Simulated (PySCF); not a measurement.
# Molecular orbitals of AtO⁺

r²SCAN at R = 1.952 Å; At cc-pVDZ-PP with ECP60, O cc-pVDZ; scalar-relativistic core potentials (PySCF 2.14). State: ³Σ⁻ (triplet), unpaired electrons π ↑↑. Only the outer orbitals are listed, counted within each symmetry, core potentials removing the inner ones.

```tsv
spin	orbital	occ.	ε (eV)	on At (%)	main shells (%)
α	5σ	1	-34.35	18	79 O s, 14 At s
α	6σ	1	-28.13	83	82 At s, 16 O s
α	7σ	1	-18.16	33	62 O p, 31 At p
α	3π	1	-17.63	25	75 O p, 24 At p
α	3π	1	-17.63	25	75 O p, 24 At p
α	4π	1	-14.56	77	76 At p, 23 O p
α	4π	1	-14.56	77	76 At p, 23 O p
α	8σ	0	-10.56	74	67 At p, 27 O p
α	9σ	0	-0.05	101	95 At s
α	2δ	0	1.75	100	100 At d
β	5σ	1	-32.67	29	67 O s, 23 At s
β	6σ	1	-26.92	75	73 At s, 24 O s
β	7σ	1	-17.36	36	57 O p, 34 At p
β	3π	1	-15.64	53	52 At p, 47 O p
β	3π	1	-15.64	53	52 At p, 47 O p
β	4π	0	-12.51	50	50 O p, 48 At p
β	4π	0	-12.51	50	50 O p, 48 At p
β	8σ	0	-9.75	70	61 At p, 31 O p
```

Task: Which are the highest filled and the lowest empty level, where do they sit, and how wide is the gap?

Result: Highest filled α 4π at -14.56 eV (in %: 76 At p, 23 O p); lowest empty β 4π at -12.51 eV (in %: 50 O p, 48 At p); the gap at r²SCAN is 2.05 eV. Both belong to one degenerate shell, split only by its one-sided filling, so this is no excitation gap.

```
bond order (Mayer)                                                                                                : 1.96
⟨S²⟩                                                                                                              : 2.010
charge on At (Mulliken, basis-dependent)                                                                          : 1.17
charge on At (Löwdin, basis-dependent)                                                                            : 1.20
dipole moment (positive dipole points towards O; it is taken about the centre of mass and depends on that origin) : -1.75 D
```

Shares are Mulliken populations and can fall outside 0 to 100 %.

These are scalar-relativistic numbers at best; spin–orbit coupling would shift them, the dissociation energy most. The state was picked by a PBE0 search and need not be the measured ground state.
